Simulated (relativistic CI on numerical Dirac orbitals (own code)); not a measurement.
# Level scheme of Pa84+

Method of calculation: Dirac-Coulomb-Breit CI, separate exchange-only KLI orbitals for each configuration, model QED, unscaled Slater integrals (own radial code, finite nucleus).

Configurations in the expansion (outside the closed core 1s2): 2s2 2p3, 2s 2p4, 2p5, 2s2 2p2 3s, 2s2 2p2 3p, 2p4 3s, 2s2 2p2 3d, 2p4 3p, 2p4 3d, 2s 2p3 3s, 2s 2p3 3p, 2s 2p3 3d, 2s2 2p2 4s, 2s2 2p2 4p, 2s2 2p2 4d, 2s2 2p2 4f. Levels of other configurations are missing.

| No. | Configuration | Term | J | E (Ry) | % | Next component (%) | Landé g | jj configuration (%) |
| --- | --- | --- | --- | --- | --- | --- | --- | --- |
| 41 | 2s2 2p2 3p | 4S° | 3/2 | 1343.56 | 35 | 28 2D° | 1.412 | 2p1/2 2p3/2 3p3/2 (100) |
| 42 | 2s2 2p2 3p | 2D° | 5/2 | 1344.19 | 68 | 15 2F° | 1.153 | 2p1/2 2p3/2 3p3/2 (100) |
| 43 | 2s2 2p2 3p | 2P° | 1/2 | 1346.62 | 88 | 8 4D° | 0.587 | 2p1/2 2p3/2 3p3/2 (100) |
| 44 | 2s2 2p2 3d | 4F | 5/2 | 1349.90 | 51 | 39 2F | 0.936 | 2p1/2 2p3/2 3d3/2 (100) |
| 45 | 2s2 2p2 3d | 4F | 3/2 | 1349.92 | 43 | 26 2P | 0.913 | 2p1/2 2p3/2 3d3/2 (100) |
| 46 | 2s2 2p2 3d | 4D | 1/2 | 1350.68 | 77 | 16 2P | 0.274 | 2p1/2 2p3/2 3d3/2 (100) |
| 47 | 2s2 2p2 3d | 2G | 7/2 | 1351.12 | 57 | 25 2F | 0.973 | 2p1/2 2p3/2 3d3/2 (100) |
| 48 | 2s2 2p2 3d | 2D | 5/2 | 1352.47 | 38 | 32 2F | 1.097 | 2p1/2 2p3/2 3d3/2 (99) |
| 49 | 2s2 2p2 3d | 2D | 3/2 | 1352.90 | 47 | 24 2P | 1.079 | 2p1/2 2p3/2 3d3/2 (100) |
| 50 | 2s2 2p2 3d | 2P | 1/2 | 1353.91 | 40 | 30 4P | 1.507 | 2p1/2 2p3/2 3d3/2 (100) |
| 51 | 2s2 2p2 3d | 4D | 7/2 | 1368.33 | 45 | 36 4F | 1.289 | 2p1/2 2p3/2 3d5/2 (94) |
| 52 | 2s2 2p2 3d | 2G | 9/2 | 1369.85 | 66 | 34 4F | 1.147 | 2p1/2 2p3/2 3d5/2 (100) |
| 53 | 2s2 2p2 3d | 2P | 3/2 | 1370.09 | 43 | 23 4P | 1.311 | 2p1/2 2p3/2 3d5/2 (97) |
| 54 | 2s2 2p2 3d | 2F | 5/2 | 1370.35 | 44 | 17 4D | 1.106 | 2p1/2 2p3/2 3d5/2 (100) |
| 55 | 2s2 2p2 3d | 2D | 5/2 | 1371.53 | 52 | 31 4P | 1.260 | 2p1/2 2p3/2 3d5/2 (96) |
| 56 | 2s2 2p2 3d | 2F | 7/2 | 1372.13 | 59 | 16 4F | 1.153 | 2p1/2 2p3/2 3d5/2 (84) |
| 57 | 2s2 2p2 3d | 2D | 3/2 | 1373.07 | 50 | 20 2P | 1.018 | 2p1/2 2p3/2 3d5/2 (84) |
| 58 | 2s 2p3 3p | 4D | 7/2 | 1373.08 | 40 | 19 6P | 1.345 | 2s 2p3/2 3p3/2 (79) |
| 59 | 2s2 2p2 3d | 2P | 1/2 | 1373.55 | 55 | 38 2S | 1.255 | 2p1/2 2p3/2 3d5/2 (99) |
| 60 | 2s 2p3 3p | 2P | 3/2 | 1374.02 | 26 | 24 4P | 1.380 | 2s 2p3/2 3p3/2 (82) |
| 61 | 2s 2p3 3p | 4P | 5/2 | 1375.71 | 37 | 29 2D | 1.372 | 2s 2p3/2 3p3/2 (96) |
| 62 | 2s 2p3 3p | 2P | 1/2 | 1376.11 | 41 | 26 4P | 1.336 | 2s 2p3/2 3p3/2 (100) |
| 63 | 2s 2p3 3d | 4D° | 5/2 | 1382.25 | 30 | 19 4F° | 1.204 | 2s 2p3/2 3d3/2 (100) |
| 64 | 2s 2p3 3p | 2D | 5/2 | 1382.32 | 34 | 29 4P | 1.247 | 2s 2p3/2 3p3/2 (99) |
| 65 | 2s 2p3 3d | 4D° | 3/2 | 1382.85 | 30 | 20 6D° | 1.298 | 2s 2p3/2 3d3/2 (100) |
| 66 | 2s 2p3 3d | 2F° | 7/2 | 1383.00 | 28 | 22 4F° | 1.175 | 2s 2p3/2 3d3/2 (99) |
| 67 | 2s 2p3 3d | 4P° | 1/2 | 1383.48 | 47 | 23 6D° | 2.118 | 2s 2p3/2 3d3/2 (100) |
| 68 | 2s 2p3 3p | 2P | 3/2 | 1384.16 | 38 | 23 2D | 1.214 | 2s 2p3/2 3p3/2 (99) |
| 69 | 2s 2p3 3p | 4P | 1/2 | 1384.54 | 36 | 30 2P | 1.716 | 2s 2p3/2 3p3/2 (98) |
| 70 | 2s 2p3 3d | 2D° | 3/2 | 1391.21 | 40 | 22 4F° | 0.887 | 2s 2p3/2 3d3/2 (99) |

Energies count from the lowest computed level; ° marks odd parity. Filled j subshells are mostly left out of the jj labels.

The mean weight of the leading LS term, summed over parents, in these 30 levels is 46 %, and that of the leading jj configuration (from the same eigenvectors) 97 %, so jj coupling describes them better and the LS labels are nominal.

At this charge energies of transitions that change n are usually good to better than 1 %, and those within a shell (Δn = 0) to a few per cent.

LS names give the leading component of a level, which can be under half, so a name can repeat, a term be missing and a line seem to break the LS rules.

Cost: the calculation behind this took 0.6 s of wall time on one thread (processor not recorded).
